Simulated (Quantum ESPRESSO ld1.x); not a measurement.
Question: Bk LI, 47 electrons, occupied as [Ar] 3d10 4s2 4p5.75 4d10 4f1 5f0.25 (fractional occupations, a model configuration). All-electron calculation, scalar-relativistic Kohn-Sham, LDA (Slater exchange, Perdew-Zunger correlation), spin-polarised, spherical densities, point nucleus; open shells are filled with parallel spins first. Program: ld1.x of Quantum ESPRESSO 7.5. Some entries of the table are withheld. Estimate them.

| orbital | occ. | eigenvalue (Ry) | <r^2> (bohr^2) |
|---|---|---|---|
| 1s up | 1 | -9900.28 | 0.0002240 |
| 1s down | 1 | -9900.25 | 0.0002240 |
| 2s up | 1 | -2033.52 | 0.003324 |
| 2s down | 1 | -2033.50 | 0.003324 |
| 2p up | 3 | -1687.22 | 0.003069 |
| 2p down | 3 | -1687.19 | 0.003069 |
| 3s up | 1 | -651.806 | 0.02107 |
| 3s down | 1 | -651.623 | 0.02106 |
| 3p up | 3 | -556.485 | 0.02299 |
| 3p down | 3 | -556.290 | 0.02298 |
| 3d up | 5 | -482.100 | 0.01913 |
| 3d down | 5 | -481.942 | 0.01912 |
| 4s up | 1 | -283.817 | 0.08699 |
| 4s down | 1 | -283.555 | 0.08701 |
| 4p up | 3 | -250.086 | 0.09900 |
| 4p down | 2.75 | -249.838 | 0.09904 |
| 4d up | 5 | -220.846 | 0.1004 |
| 4d down | 5 | -220.599 | 0.1004 |
| 4f up | 1 | -194.466 | 0.08430 |
| 4f down | 0 | -194.185 | 0.08435 |
| 5s up | 0 | -156.661 | 0.2665 |
| 5s down | 0 | -156.430 | 0.2664 |
| 5p up | 0 | -142.040 | (1) |
| 5p down | 0 | -141.801 | (2) |
| 5d up | 0 | -128.686 | 0.3232 |
| 5d down | 0 | -128.444 | 0.3231 |
| 5f up | 0.25 | -116.756 | 0.3180 |
| 5f down | 0 | -116.516 | 0.3179 |
| 6f up | 0 | (3) | (4) |
| 6f down | 0 | (5) | (6) |

Answer: 
(1) 5p up <r^2> (bohr^2): 0.3025
(2) 5p down <r^2> (bohr^2): 0.3024
(3) 6f up eigenvalue (Ry): -78.5835
(4) 6f up <r^2> (bohr^2): 0.7980
(5) 6f down eigenvalue (Ry): -78.4229
(6) 6f down <r^2> (bohr^2): 0.8010

Timing: the run behind this took 1.1 s of wall time on one thread of Intel Xeon at 2.6 GHz. The host was shared with other jobs.
